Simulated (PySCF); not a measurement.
Field gradients at the hydrogen positions

Compound: C9H8F2.
Z-matrix (Å and degrees, GFN2-xTB geometry), rows numbered from 1:
```
F 
C   1  1.3783
C   2  1.4906  1  110.85
C   3  1.3378  2  127.61  1  -129.15
F   4  1.3411  3  125.92  2    -2.88
C   4  1.5087  3  112.64  2  -173.08
C   6  1.5134  4   97.12  3    89.27
C   7  1.3332  6  110.60  4   -90.16
C   8  1.4636  7  110.93  6    -5.36
C   3  1.4698  2  123.64  1    50.55
C  10  1.5014  3  107.84  2  -173.90
H   2  1.0976  1  106.12  3   120.67
H   2  1.0941  1  107.15  3  -121.57
H   6  1.0863  4  115.92  3  -146.49
H   7  1.0751  6  121.78  4    82.14
H   8  1.0752  7  126.24  6   175.44
H   9  1.0794  8  119.55  7  -151.75
H  10  1.0792  3  118.22  2   -29.08
H  11  1.0768  6  121.80  4  -128.99
```

Level: PBE0/pcSseg-1 (PySCF, non-relativistic); Q(2H) = 0.00286 b; rigid geometry, the same for H and D, with no vibrational averaging.

Task: Rank these positions by the coupling χzz of a deuteron there, largest first.
A. H17 (methine hydrogen)
B. H19 (methine hydrogen)
C. H14 (methine hydrogen)
D. H13 (methylene hydrogen)

Result: B (227 kHz), A (222 kHz), C (211 kHz), D (193 kHz).

Task: Tabulate Vzz, the asymmetry η and χzz = 234.96 MHz × Q × Vzz for every hydrogen position.

Result: 
```
atom  bonded to  bond length (Å)  Vzz (au)     η  χzz (kHz)
 H12         C2            1.098    0.2840  0.07        191
 H13         C2            1.094    0.2877  0.07        193
 H14         C6            1.086    0.3136  0.02        211
 H15         C7            1.075    0.3403  0.06        229
 H16         C8            1.075    0.3406  0.05        229
 H17         C9            1.079    0.3305  0.08        222
 H18        C10            1.079    0.3282  0.07        221
 H19        C11            1.077    0.3373  0.08        227
```

Task: How does χzz go with the bond length over the 8 C–H bonds?

Result: A straight-line fit has a slope of -17.6 kHz for each 0.01 Å, with a correlation coefficient of -1.00, over lengths from 1.075 to 1.098 Å. The longer bonds have the smaller couplings here.

Task: A static deuteron (I = 1) shows a doublet split by (3/2)χ, (3/4)χ(1 + η) and (3/4)χ(1 − η) with the field along z, y and x of the gradient. What are these for H18?

Result: With |χ| = 220.6 kHz and η = 0.073: 331, 177 and 153 kHz, to first order and without motion.

Isolated species at its GFN2-xTB geometry (one conformer only). GFN2-xTB bond lengths can be off by several hundredths of an ångström, more for odd bonds, and the gradients follow them. These gradients aren't converged with respect to the basis.

These values come from a run that also computed NMR shieldings. Hardware: one thread, AMD EPYC 7R43 (x86_64), on a shared host. Cost: 95 s wall (grids of density and orbitals included), 1.0 GiB resident at most.
